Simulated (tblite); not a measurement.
Species: C3H3F3OP2.
Z-matrix (Å and degrees, GFN2-xTB geometry), rows numbered from 1:
```
C 
C   1  1.4935
O   2  1.1963  1  126.70
P   2  1.8949  1  114.54  3  -173.40
P   4  2.0257  2  106.49  1  -110.86
C   5  1.9161  4  105.88  2     4.23
F   6  1.3396  5  108.89  4   162.88
F   6  1.3471  5  113.90  4    44.84
F   6  1.3341  5  113.11  4   -78.25
H   1  1.0887  2  110.23  3  -130.83
H   1  1.0898  2  108.32  3   111.09
H   1  1.0874  2  110.30  3    -9.18
```

Computed values, GFN2-xTB/tblite, gas phase, harmonic and unscaled. Errors from tens to a few hundred cm⁻¹ against measured bands are possible. One conformer, not necessarily the lowest.

Harmonic wavenumbers (cm⁻¹): 42.4, 66.4, 69.3, 79.7, 118.5, 135.4, 230.9, 256.5, 293.5, 385.8, 393.8, 466.5, 469.6, 499.1, 592.5, 653.4, 683.4, 951.4, 980.3, 1026.4, 1050.6, 1064.6, 1089.4, 1360.6, 1423.7, 1434.1, 1768.7, 3007.4, 3023.8, 3046.8.

A = 1711, B = 981.1, C = 797.0 MHz; mass 173.961 u (most abundant isotopes); point group C1, symmetry number 1.

Question: Zero-point energy?

Answer: Half the sum of the wavenumbers: 13332 cm⁻¹ = 38.12 kcal/mol.

Question: What is S at 400 K and 1 bar for an ideal gas of classical rigid rotors and harmonic oscillators?

Answer: Translation 42.85, rotation 30.74, vibration 43.72: S = 117.3 cal/(mol K).

Question: And Cp and H(400 K) − H(0)?

Answer: Cp = 42.66 cal/(mol K), of which vibrations give 34.72 (their classical limit is 30 R = 59.6); H(400 K) − H(0) = 11.47 kcal/mol without the zero-point energy, 8.29 from vibrations.

Question: Blend soft modes into free rotors: weight 1/[1 + (100 cm⁻¹/ν̃)⁴] for the oscillator and the rest for a rotor with moment μB/(μ + B), μ = h/(8π²ν), B = 10⁻⁴⁴ kg m². What vibrational entropy results?

Answer: 38.81 cal/(mol K) in place of 43.72, which changes −T·S at 400 K by +1.97 kcal/mol.

Question: How do the functions run with temperature in this model?

Answer: 
```csv
T (K),S (cal/(mol K)),Cp (cal/(mol K)),H − H(0) (kcal/mol),G − H(0) (kcal/mol),ln q(vib)
150,84.1,26.0,2.67,-9.95,4.26
250,99.4,33.9,5.69,-19.15,7.40
298.15,105.6,37.1,7.40,-24.09,8.80
600,136.2,50.2,20.82,-60.88,16.40
900,157.8,56.4,36.91,-105.13,22.51
```

q(vib) and H(0) count from the zero-point level.

Question: Which modes carry the vibrational entropy at 400 K?

Answer: 42.4 cm⁻¹: 5.73; 66.4 cm⁻¹: 4.84; 69.3 cm⁻¹: 4.75; 79.7 cm⁻¹: 4.48; 118.5 cm⁻¹: 3.70; 135.4 cm⁻¹: 3.44 cal/(mol K); the other 24 give 16.80 together.

Hindered rotation and anharmonicity are outside this model. Other conformers, if any are populated, would add a mixing term that is left out. The structure is chiral; the term R ln 2 for an equal mix with its mirror image is left out.

Timing: the GFN2-xTB harmonic vibrations run behind this (12 atoms in its input) took 0.36 s of wall time on one thread of Arm Neoverse V2, with a peak memory of 0.18 GiB. The host was shared with other jobs.
